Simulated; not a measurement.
Pa70+, 21 electrons, occupied as [Ar] 3d3. Calculated with a radial shooting solver on a logarithmic mesh with Libxc functionals: scalar-relativistic Kohn-Sham, PBE, spin-unpolarised, spherical densities, point nucleus.

Unscreened Slater integrals over Kohn-Sham orbitals (cm^-1).

| integral | value |
|---|---|
| F0(3d,3d) | 1527000 |
| F2(3d,3d) | 790500 |
| F4(3d,3d) | 511710 |
| F0(3d,3p) | 1419600 |
| F2(3d,3p) | 680510 |
| G1(3d,3p) | 721980 |
| G3(3d,3p) | 485150 |
| F0(3d,3s) | 1429900 |
| G2(3d,3s) | 587230 |
| F0(3d,2p) | 1929800 |
| F2(3d,2p) | 587760 |
| G1(3d,2p) | 556570 |
| G3(3d,2p) | 320420 |
| F0(3p,3p) | 1359300 |
| F2(3p,3p) | 676420 |
| F0(3p,3s) | 1364900 |
| G1(3p,3s) | 888880 |
| F0(3p,2p) | 1804200 |
| F2(3p,2p) | 462860 |
| G0(3p,2p) | 187690 |
| G2(3p,2p) | 207130 |
| F0(3s,3s) | 1373800 |
| F0(3s,2p) | 1793500 |
| G1(3s,2p) | 189510 |
| F0(2p,2p) | 3726200 |
| F2(2p,2p) | 1750700 |

Derived for the open shells (J is the average intra-shell exchange parameter used in DFT+U). 3d: Racah B = F2/49 - 5 F4/441 = 10330 cm^-1, C = 35 F4/441 = 40610 cm^-1, C/B = 3.93, F4/F2 = 0.647, J = (F2 + F4)/14 = 93010 cm^-1.

Cost: the calculation behind this took 0.08 s on one thread (processor not recorded).
